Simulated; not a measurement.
C, 6 electrons, occupied as [He] 2s2 2p2 (the NIST ground configuration).

All-electron calculation, scalar-relativistic Kohn-Sham, LDA (Slater exchange, Perdew-Wang correlation), spin-polarised, spherical densities, finite nucleus; open shells are filled with parallel spins first; Fermi nuclear charge, rms radius 2.4702 fm. Program: a radial shooting solver on a logarithmic mesh with Libxc functionals.

Energy parts (eV):
| part | energy |
|---|---|
| total | -1020.004 |
| kinetic | 1014.655 |
| electron-nucleus | -2386.771 |
| Hartree | 482.442 |
| exchange-correlation | -130.330 |

Orbitals (lengths in bohr, moments of r in powers of bohr; r(max) is where P^2 peaks; r(90%) holds 90 % of the orbital's charge):
orbital  occ.  eigenvalue (eV)  r(90%)   <r^2>  r(max)    <r^4>
1s up       1        -270.6085   0.491  0.1012  0.1752  0.02713
1s down     1        -269.6644   0.489  0.1004  0.1750  0.02663
2s up       1         -14.4589    2.50   2.961   1.209    17.15
2s down     1         -11.8588    2.63   3.239   1.234    21.26
2p up       2          -6.1794    3.00   3.920   1.174    37.95
2p down     0          -3.7968    3.47   5.144   1.242    71.57
3s up       0          -0.1651    15.4   105.9   5.950    29810

The highest occupied level is 2p up at -6.179 eV. The density falls to 0.001 e/bohr^3 at r = 3.65 bohr. Spin moment in Bohr magnetons: 2. The electron density at the nucleus is 127.9 e/bohr^3 (large components only). The spin density at the nucleus is -0.0079 e/bohr^3 (1s -0.2787, 2s 0.2707). Summed over all electrons, <r^2> = 14.24 bohr^2, which gives a Langevin (diamagnetic) susceptibility term of -11.3 x 10^-6 cm^3/mol.

Run time: the calculation behind this took 0.07 s (wall time) on one thread (processor not recorded).
